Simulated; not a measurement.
`COB(O)S` → `CO[B]S`• + `[OH]`•  (homolysis of the B–O bond)

Calculated with an electronic-structure code (gas phase, PBE0-D4/def2-TZVP geometries, no zero-point term in ΔE). CBS: def2 TZ/QZ extrapolation, frozen cores. No spin–orbit coupling; open shells (•) take unrestricted orbitals. Each species was taken in one conformer, which may not be the lowest.

| species | CCSD(T)/def2-TZVPP energy (Eh) |
| --- | --- |
| `COB(O)S` | -613.95456 |
| `CO[B]S`• | -538.07916 |
| `[OH]`• | -75.64151 |

(1) Work out ΔE.

Largest T1 diagnostic among the species: 0.015.

## Answers

(1) ΔE = (-538.07916) + (-75.64151) − (-613.95456) = 0.23389 Eh = +6.36 eV. CCSD(T)/CBS gives +6.48 eV.

The D4 term adds +0.07 eV with B3LYP and +0.04 eV with PBE0; it sums over pairs of atoms, weighted by their polarisabilities, and B3LYP, whose exchange is more repulsive, gets the larger term. In def2-TZVPP, CCSD(T) changes the Hartree–Fock value by +1.44 eV (the triples alone add +0.10 eV) and MP2 changes it by +1.75 eV; breaking electron pairs costs correlation energy, which Hartree–Fock lacks. From PBE to PBE0 (25 % exact exchange), in def2-TZVPP and without D4, ΔE moves by −0.06 eV: exact exchange takes away binding that semilocal exchange gives to molecules.

B3LYP here is the variant with VWN-RPA as its local correlation; programs differ in this.

Wall-clock times of runs on species here (2 to 10 atoms): PBE0-D4/def2-TZVP vibrational analysis, 2.7 s on 2 threads; PBE0-D4/def2-TZVP relaxation (3 runs), 1.4 s to 1.8 min each on 2 threads, plus one NVIDIA H100 GPU for one of the runs. The processor was AMD EPYC 7R13. The hosts and some GPUs were shared, so the times are rough. The program was a development build.
